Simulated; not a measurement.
The numbers below are computed, except where a source is named.
The neptunium ion Np+, configuration [Rn] 5f4 6d1 7s1.

Level of theory: non-relativistic Kohn-Sham, BLYP, spin-unpolarised, spherical densities, point nucleus; relativity is left out, which matters for an element this heavy (a radial shooting solver on a logarithmic mesh with Libxc functionals).

Energy parts (eV):
total: -716647.71
kinetic: 716528.19
electron-nucleus: -1699365.28
Hartree: 278262.34
exchange-correlation: -12072.95

Orbitals (lengths in bohr, moments of r in powers of bohr; r(max) is where P^2 peaks; r(90%) holds 90 % of the orbital's charge):
[
 {"orbital": "1s", "occ.": "2", "eigenvalue (eV)": "-102751.1", "r(max)": "0.01080", "r(90%)": "0.0289"},
 {"orbital": "2s", "occ.": "2", "eigenvalue (eV)": "-17862.34", "r(max)": "0.05840", "r(90%)": "0.104"},
 {"orbital": "2p", "occ.": "6", "eigenvalue (eV)": "-17288.69", "r(max)": "0.04518", "r(90%)": "0.0924"},
 {"orbital": "3s", "occ.": "2", "eigenvalue (eV)": "-4519.759", "r(max)": "0.1577", "r(90%)": "0.246"},
 {"orbital": "3p", "occ.": "6", "eigenvalue (eV)": "-4238.485", "r(max)": "0.1477", "r(90%)": "0.238"},
 {"orbital": "3d", "occ.": "10", "eigenvalue (eV)": "-3712.772", "r(max)": "0.1151", "r(90%)": "0.214"},
 {"orbital": "4s", "occ.": "2", "eigenvalue (eV)": "-1149.452", "r(max)": "0.3436", "r(90%)": "0.513"},
 {"orbital": "4p", "occ.": "6", "eigenvalue (eV)": "-1019.206", "r(max)": "0.3402", "r(90%)": "0.517"},
 {"orbital": "4d", "occ.": "10", "eigenvalue (eV)": "-776.2150", "r(max)": "0.3275", "r(90%)": "0.524"},
 {"orbital": "4f", "occ.": "14", "eigenvalue (eV)": "-439.2857", "r(max)": "0.2774", "r(90%)": "0.527"},
 {"orbital": "5s", "occ.": "2", "eigenvalue (eV)": "-255.3621", "r(max)": "0.7053", "r(90%)": "1.05"},
 {"orbital": "5p", "occ.": "6", "eigenvalue (eV)": "-204.6760", "r(max)": "0.7264", "r(90%)": "1.10"},
 {"orbital": "5d", "occ.": "10", "eigenvalue (eV)": "-116.0213", "r(max)": "0.7796", "r(90%)": "1.25"},
 {"orbital": "5f", "occ.": "4", "eigenvalue (eV)": "-16.5085", "r(max)": "0.9618", "r(90%)": "1.98"},
 {"orbital": "6s", "occ.": "2", "eigenvalue (eV)": "-42.3022", "r(max)": "1.511", "r(90%)": "2.35"},
 {"orbital": "6p", "occ.": "6", "eigenvalue (eV)": "-28.1908", "r(max)": "1.656", "r(90%)": "2.69"},
 {"orbital": "6d", "occ.": "1", "eigenvalue (eV)": "-8.9145", "r(max)": "2.220", "r(90%)": "4.24"},
 {"orbital": "7s", "occ.": "1", "eigenvalue (eV)": "-7.9242", "r(max)": "3.771", "r(90%)": "6.07"}
]

The highest occupied level is 7s at -7.924 eV. The electron density at the nucleus is 5.808e+05 e/bohr^3. The density falls to 0.001 e/bohr^3 at r = 4.87 bohr.

Time and hardware: the calculation behind this took 0.2 s on one thread (processor not recorded).
